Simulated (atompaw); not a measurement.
## Sc (Z = 21): PAW (atompaw) pseudisation with PBE, non-relativistic reference atom.

scandium, PAW, made with atompaw 4.2.0.5 (PBE, non-relativistic). Core [Ne], reference 3s2 3p6 3d1 4s1 4p0 (charge +1). Waves: 3s (bound): rc 1.65 bohr; 4s (bound): rc 2.10 bohr; 3p (bound): rc 1.45 bohr; 4p (bound, empty): rc 2.50 bohr; 3d (bound): rc 2.50 bohr; 3d channel at 2.4 Ry: rc 2.50 bohr. Local part: troulliermartins scheme with l = 3 at 0 Ry, radius 1.80 bohr. Core correction: smooth core density matched at 2.25 bohr. Augmentation charge: besselshape compensation charge, radius 2.45 bohr; PAW radius 2.50 bohr; waves and projectors: custom polynom vanderbiltortho.

Calculated quality:

```
Cutoffs needed                                           : 35 Ry and 60 Ry (the cutoffs (Ry, on a coarse ladder) from which the occupation-weighted sum of valence levels, in a spherical-Bessel basis at the reference potential, stays within 10 and 1 mRy of its value at 400 Ry)
Ghost test                                               : no extra level below or beside the all-electron valence levels (s, p, d, f tested) (spherical-Bessel basis up to 400 Ry, 20 bohr box)
Lowest eigenvalue of the overlap operator                : 0.53 (p channel)
Overlap eigenvalues printed by atompaw (projector basis) : 0.589, 0.606, 1.42, 84.7, 2.3e+03, 4.1e+03
Share of each valence orbital outside the PAW sphere     : 3s 0 %, 4s 77 %, 3p 1 %, 4p 89 %, 3d 17 %
```

Generation and tests took about 0.59 s on one core of a shared server CPU.
